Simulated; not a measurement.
Reactions of ClFH5NSi2, SMILES `F[SiH2]N[SiH2]Cl`.

Gas-phase electronic energies from the program, PBE0-D4/def2-TZVP geometries. CCSD(T)/CBS adds triple-zeta CCSD(T) − MP2 to the extrapolated MP2 energy (def2 sets, frozen cores). This one scheme is used for every species. Double bonds are as drawn, so ΔE can hold a change between cis and trans. One conformer a species, not always the lowest.

(1) Order these by ΔE at CCSD(T)/CBS, lowest first. (Estimate.)
A. `F[SiH2]N[SiH2]Cl` + `[SiH3]C/C=C/Cl` → `F[SiH2]N[SiH2][SiH3]` + `Cl/C=C/CCl`
B. `F[SiH2]N[SiH2]Cl` + `C=CCN([SiH3])C=C` → `C=C[SiH](F)N[SiH2]Cl` + `C=CN(C)[SiH3]`
C. `F[SiH2]N[SiH2]Cl` + `CNC(C)=O` → `CC(=O)N[SiH2]Cl` + `CN[SiH2]F`
D. `F[SiH2]N[SiH2]Cl` + `FCS` → `S[SiH2]Cl` + `FCN[SiH2]F`
E. `F[SiH2]N[SiH2]Cl` + `BCBC` → `BCB[SiH2]F` + `CN[SiH2]Cl`
F. `F[SiH2]N[SiH2]Cl` + `O[SiH](O)C#C[SiH3]` → `[SiH3]C#C[SiH2]Cl` + `O[SiH](O)N[SiH2]F`

Largest T1 diagnostic: 0.014, for `CNC(C)=O`.

Answers

(1) B (-41.9 kJ/mol), F (-7.1 kJ/mol), D (+2.1 kJ/mol), C (+19.6 kJ/mol), A (+171.0 kJ/mol), E (+186.7 kJ/mol).

Wall-clock times of runs on species here: PBE0-D4/def2-TZVP vibrational analysis (10 runs), 38 s to 5.9 min each. They ran on 2 to 4 threads of various AMD EPYC, Arm Neoverse and Intel Xeon processors (where recorded), plus one NVIDIA H100 GPU for one of the runs. Some shared hosts and GPUs; development build.
